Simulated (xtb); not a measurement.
Relaxation of [Cl5Si2]+ (intended: bonds 5 Cl–Si, 1 Si–Si; positions of Si2 and Cl7 exchanged). Method: GFN2-xTB as run in xtb 6.7.1.

```bash
xtb start.xyz --gfn 2 --chrg 1 --uhf 0 --ohess vtight --cycles 600 --iterations 500
```

```xyz
7

Cl     1.892547     1.227991    -1.811380
Si     0.521246    -2.492089    -0.023966
Cl    -1.321049     2.088172    -1.460090
Si    -0.131381    -0.778472     0.760033
Cl     0.959801    -0.161243     2.312581
Cl    -2.086160    -0.809890     1.160837
Cl     0.165021     0.925669    -0.938014
```

Output:

```
   -------------------------------------------------
          |                Calculation Setup                |
           -------------------------------------------------

          program call               : xtb start.xyz --gfn 2 --chrg 1 --uhf 0 --ohess vtight --cycles 600 --iterations 500
          coordinate file            : start.xyz


           -------------------------------------------------
          |                 G F N 2 - x T B                 |
           -------------------------------------------------

        Reference                      10.1021/acs.jctc.8b01176
      * Hamiltonian:
        H0-scaling (s, p, d)           1.850000    2.230000    2.230000
        zeta-weighting                 0.500000
      * Dispersion:
        s8                             2.700000
        a1                             0.520000
        a2                             5.000000
        s9                             5.000000
      * Repulsion:
        kExp                           1.500000    1.000000
        rExp                           1.000000
      * Coulomb:
        alpha                          2.000000
        third order                    shell-resolved
        anisotropic                    true
        a3                             3.000000
        a5                             4.000000
        cn-shift                       1.200000
        cn-exp                         4.000000
        max-rad                        5.000000


          ...................................................
          :                      SETUP                      :
          :.................................................:
          :  # basis functions                  70          :
          :  # atomic orbitals                  63          :
          :  # shells                           21          :
          :  # electrons                        42          :
          :  max. iterations                   500          :
          :  Hamiltonian                  GFN2-xTB          :
          :  restarted?                      false          :
          :  GBSA solvation                  false          :
          :  PC potential                    false          :
          :  electronic temp.          300.0000000     K    :
          :  accuracy                    1.0000000          :
          :  -> integral cutoff          0.2500000E+02      :
          :  -> integral neglect         0.1000000E-07      :
          :  -> SCF convergence          0.1000000E-05 Eh   :
          :  -> wf. convergence          0.1000000E-03 e    :
          :  Broyden damping             0.4000000          :
          :  net charge                          1          :
          :  unpaired electrons                  0          :
          ...................................................

 iter      E             dE          RMSdq      gap      omega  full diag
   1    -25.5236598 -0.255237E+02  0.142E+01    0.21       0.0  T
   2    -25.3836843  0.139975E+00  0.110E+01    0.45       1.0  T
   3    -25.5977049 -0.214021E+00  0.899E+00    0.42       1.0  T
   4    -25.6035672 -0.586233E-02  0.645E+00    0.57       1.0  T
   5    -25.7104561 -0.106889E+00  0.231E+00    0.52       1.0  T
   6    -25.6346258  0.758303E-01  0.531E+00    0.64       1.0  T
   7    -25.7124718 -0.778459E-01  0.941E-01    0.51       1.0  T
   8    -25.7152844 -0.281265E-02  0.551E-01    0.52       1.0  T
   9    -25.7146645  0.619901E-03  0.632E-01    0.53       1.0  T
  10    -25.7156799 -0.101543E-02  0.180E-01    0.53       1.0  T
  11    -25.7155919  0.880796E-04  0.244E-01    0.53       1.0  T
  12    -25.7157467 -0.154825E-03  0.806E-02    0.53       1.0  T
  13    -25.7156982  0.484942E-04  0.154E-01    0.53       1.0  T
  14    -25.7157515 -0.532773E-04  0.589E-02    0.53       1.0  T
  15    -25.7157592 -0.775466E-05  0.299E-02    0.53       1.3  T
  16    -25.7157527  0.654194E-05  0.587E-02    0.53       1.0  T
  17    -25.7157615 -0.886584E-05  0.176E-02    0.53       2.1  T
  18    -25.7157619 -0.376829E-06  0.141E-02    0.53       2.7  T
  19    -25.7157625 -0.582475E-06  0.246E-03    0.53      15.3  T
  20    -25.7157625 -0.133223E-08  0.277E-03    0.53      13.6  T
  21    -25.7157625 -0.194391E-07  0.804E-04    0.53      47.0  T
  22    -25.7157625  0.159726E-07  0.256E-03    0.53      14.8  T
  23    -25.7157625 -0.154338E-07  0.109E-03    0.53      34.8  T
  24    -25.7157625 -0.205123E-08  0.638E-04    0.53      59.3  T

   *** convergence criteria satisfied after 24 iterations ***

         #    Occupation            Energy/Eh            Energy/eV
      -------------------------------------------------------------
         1        2.0000           -1.3035913             -35.4725
       ...           ...                  ...                  ...
        15        2.0000           -0.6140033             -16.7079
        16        2.0000           -0.6116541             -16.6440
[...]
 Mol. α(0) /au        :        133.743182


Wiberg/Mayer (AO) data.
largest (>0.10) Wiberg bond orders for each atom

 ---------------------------------------------------------------------------
     #   Z sym  total        # sym  WBO       # sym  WBO       # sym  WBO
 ---------------------------------------------------------------------------
     1  17 Cl   1.574 --     2 Si   1.481
     2  14 Si   2.698 --     1 Cl   1.481     4 Si   1.022     6 Cl   0.133
     3  17 Cl   1.009 --     7 Cl   0.997
     4  14 Si   3.897 --     6 Cl   1.509     5 Cl   1.334     2 Si   1.022
     5  17 Cl   1.466 --     4 Si   1.334
     6  17 Cl   1.720 --     4 Si   1.509     2 Si   0.133
     7  17 Cl   1.039 --     3 Cl   0.997
 ---------------------------------------------------------------------------

Topologies differ in total number of bonds
Writing topology from bond orders to xtbtopo.mol

molecular dipole:
                 x           y           z       tot (Debye)
 q only:        0.439      -3.846       1.759
   full:       -0.600       1.393      -0.996       4.611
molecular quadrupole (traceless):
                xx          xy          yy          xz          yz          zz
 q only:       -0.615       1.504       2.698      -7.228      -2.059      -2.084
  q+dip:      -30.925      -6.391      23.046       4.380     -48.432       7.878
   full:      -32.995      -6.465      25.596       7.031     -47.990       7.399

           -------------------------------------------------
          |                Geometry Summary                 |
           -------------------------------------------------

      molecular mass/u    :      233.4356853
   center of mass at/Å    :       -0.0270466       0.1011238      -0.0448397
  moments of inertia/u·Å² :        0.3397577E+03   0.2570368E+04   0.2681552E+04
rotational constants/cm⁻¹ :        0.4961664E-01   0.6558451E-02   0.6286521E-02

 * 4 selected distances

     #   Z          #   Z                                           value/Å
     1  17 Cl       2  14 Si                                      1.9899742
     4  14 Si       5  17 Cl                                      2.0040647 (max)
     4  14 Si       6  17 Cl                                      1.9911832
     3  17 Cl       7  17 Cl                                      1.9148729 (min)

 * 2 distinct bonds (by element types)

   Z      Z             #   av. dist./Å        max./Å        min./Å
  14 Si  17 Cl          3     1.9950740     2.0040647     1.9899742
  17 Cl  17 Cl          1     1.9148729     1.9148729     1.9148729

           -------------------------------------------------
          |               Frequency Printout                |
           -------------------------------------------------
 projected vibrational frequencies (cm⁻¹)
eigval :       -0.00    -0.00     0.00     0.00     0.00     0.00
eigval :       15.60    18.30    49.64    58.84    94.38   114.30
eigval :      121.17   144.01   183.24   215.41   319.69   495.48
eigval :      540.93   561.17   588.26
Molecule has no symmetry elements
It seems to be the C1 point group
 reduced masses (amu)
   1: 33.53   2: 34.55   3: 34.48   4: 33.06   5: 33.74   6: 34.96   7: 34.98   8: 34.60
   9: 34.53  10: 33.17  11: 31.85  12: 34.88  13: 34.65  14: 33.03  15: 33.38  16: 31.64
  17: 30.65  18: 31.44  19: 31.48  20: 35.31  21: 30.43
 IR intensities (km·mol⁻¹)
   1:  3.12   2:  2.65   3:  2.70   4:  0.66   5:  0.39   6:  3.29   7:  0.28   8:  0.63
   9:  4.71  10:  3.67  11:  1.86  12:  7.91  13: 12.62  14:  8.99  15: 36.17  16:  9.38
  17:  2.33  18: 64.37  19:128.29  20:425.70  21: 45.51
 Raman intensities (Ä⁴*amu⁻¹)
   1:  0.00   2:  0.00   3:  0.00   4:  0.00   5:  0.00   6:  0.00   7:  0.00   8:  0.00
   9:  0.00  10:  0.00  11:  0.00  12:  0.00  13:  0.00  14:  0.00  15:  0.00  16:  0.00
  17:  0.00  18:  0.00  19:  0.00  20:  0.00  21:  0.00
 output can be read by thermo (or use thermo option).
 writing <g98.out> molden fake output.
 recommended (thermochemical) frequency scaling factor: 1.0
           -------------------------------------------------
          |             Thermodynamic Functions             |
           -------------------------------------------------

c1  symmetry found (for desy threshold:  0.10E+00) used in thermo

          ...................................................
          :                      SETUP                      :
          :.................................................:
          :  # frequencies                          15      :
          :  # imaginary freq.                       0      :
          :  linear?                             false      :
          :  only rotor calc.                    false      :
          :  symmetry                               c1      :
          :  rotational number                       1      :
          :  scaling factor                  1.0000000      :
          :  rotor cutoff                   50.0000000 cm⁻¹ :
          :  imag. cutoff                  -20.0000000 cm⁻¹ :
          :.................................................:

    mode    ω/cm⁻¹     T·S(HO)/kcal·mol⁻¹    T·S(FR)/kcal·mol⁻¹   T·S(vib)
   ------------------------------------------------------------------------
       1     15.60    -2.12529 (  0.94%)    -1.40152 ( 99.06%)    -1.40831
       2     18.30    -2.03055 (  1.76%)    -1.35415 ( 98.24%)    -1.36608
       3     49.64    -1.44051 ( 49.29%)    -1.05861 ( 50.71%)    -1.24684
       4     58.84    -1.34038 ( 65.73%)    -1.00827 ( 34.27%)    -1.22657
       5     94.38    -1.06357 ( 92.70%)    -0.86833 (  7.30%)    -1.04932
       6    114.30    -0.95245 ( 96.47%)    -0.81159 (  3.53%)    -0.94748
       7    121.17    -0.91878 ( 97.18%)    -0.79430 (  2.82%)    -0.91528
       8    144.01    -0.81988 ( 98.57%)    -0.74315 (  1.43%)    -0.81878
       9    183.24    -0.68429 ( 99.45%)    -0.67178 (  0.55%)    -0.68422
      10    215.41    -0.59552 ( 99.71%)    -0.62388 (  0.29%)    -0.59560
   ------------------------------------------------------------------------

   temp. (K)  partition function   enthalpy   heat capacity  entropy
                                   cal/mol     cal/K/mol   cal/K/mol   J/K/mol
 298.15  VIB  0.408E+06             5370.853     22.620     37.945
         ROT  0.370E+07              888.752      2.981     33.034
         INT  0.151E+13             6259.605     25.601     70.979
         TR   0.345E+28             1481.254      4.968     42.226
         TOT                        7740.8588    30.5689   113.2047   473.6485

       T/K    H(0)-H(T)+PV         H(T)/Eh          T*S/Eh         G(T)/Eh
   ------------------------------------------------------------------------
    298.15    0.123358E-01    0.203560E-01    0.537872E-01   -0.334313E-01
   ------------------------------------------------------------------------

         :::::::::::::::::::::::::::::::::::::::::::::::::::::
         ::                  THERMODYNAMIC                  ::
         :::::::::::::::::::::::::::::::::::::::::::::::::::::
         :: total free energy         -25.916180236941 Eh   ::
         ::.................................................::
         :: total energy              -25.882748982646 Eh   ::
         :: zero point energy           0.008020113442 Eh   ::
         :: G(RRHO) w/o ZPVE           -0.041451367738 Eh   ::
         :: G(RRHO) contrib.           -0.033431254296 Eh   ::
         :::::::::::::::::::::::::::::::::::::::::::::::::::::

optimized geometry written to: xtbopt.xyz


           -------------------------------------------------
          | TOTAL ENERGY              -25.882748982646 Eh   |
          | TOTAL ENTHALPY            -25.862393025486 Eh   |
          | TOTAL FREE ENERGY         -25.916180236941 Eh   |
          | GRADIENT NORM               0.000454786137 Eh/α |
          | HOMO-LUMO GAP               2.161853139094 eV   |
           -------------------------------------------------
```

xtb reports convergence, with a final gradient norm of 0.00045 Eh/bohr and no imaginary frequencies. The intended bonding was not recovered: the cation ended as an Si2Cl3 fragment and a Cl2 molecule (atoms 3 and 7, 1.91 Å apart), and the final energies and frequencies belong to this pair.
